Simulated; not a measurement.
Consider the substitution at a C–C bond: `C=C(C)F` + `[NH2][Hf]([OH])([OH])[OH]` → `C[O][Hf]([NH2])([OH])[OH]` + `C=CF`.

Program: an electronic-structure code. Geometries: PBE0-D4/def2-TZVP. ΔE: electronic, gas phase. CCSD(T)/CBS is the MP2 limit (def2-TZVPP, def2-QZVPP) plus CCSD(T) − MP2 in def2-TZVPP, frozen cores. DFT in def2-TZVPP. B3LYP here is the variant with VWN-RPA as its local correlation; programs differ in this. Elements past krypton have def2 core potentials. For Hf outer-core shells are correlated without core-valence functions, which leaves a few kJ/mol of doubt a bond. One conformer a species, not always the lowest.

```
         level  ΔE (kJ/mol)
       BLYP-D4         66.3
    r2SCANh-D4         76.9
        B2PLYP         70.2
          BLYP         64.2
         B3LYP         67.6
 HF/def2-TZVPP         64.5
MP2/def2-TZVPP         76.8
CCSD/CBS(def2)         75.2
```

(1) What does CCSD(T)/CBS give? (Best estimate.)

Largest T1 diagnostic among the species: 0.015.

Results:

(1) The program gave: +75.3 kJ/mol. The listed levels differ from it by -9.0, 1.6, -5.1, -11.1, -7.7, -10.8, 1.5, -0.1 kJ/mol.

In def2-TZVPP, CCSD(T) changes the Hartree–Fock value by +6.2 kJ/mol (the triples alone add +0.1 kJ/mol) and MP2 changes it by +12.3 kJ/mol. From BLYP to BHLYP (50 % exact exchange), in def2-TZVPP and without D4, ΔE moves by +5.3 kJ/mol.

CCSD(T)/CBS has its own doubt, a few kJ/mol and more with outer-core shells, so smaller differences from it don't rank the levels.

Wall-clock times of runs on species here (6 to 13 atoms): BLYP-D4/def2-TZVPP single point (4 runs), 0.9 to 2.1 s each on 2 to 4 threads, plus one NVIDIA H100 GPU for one of the runs; PBE0-D4/def2-TZVP vibrational analysis (4 runs), 30 s to 2.5 min each on 2 to 4 threads, plus one NVIDIA H100 GPU for one of the runs. They ran on Arm Neoverse V1 or Arm Neoverse V2 (where recorded). Some hosts and some GPUs were shared with other jobs. The program was a development build.
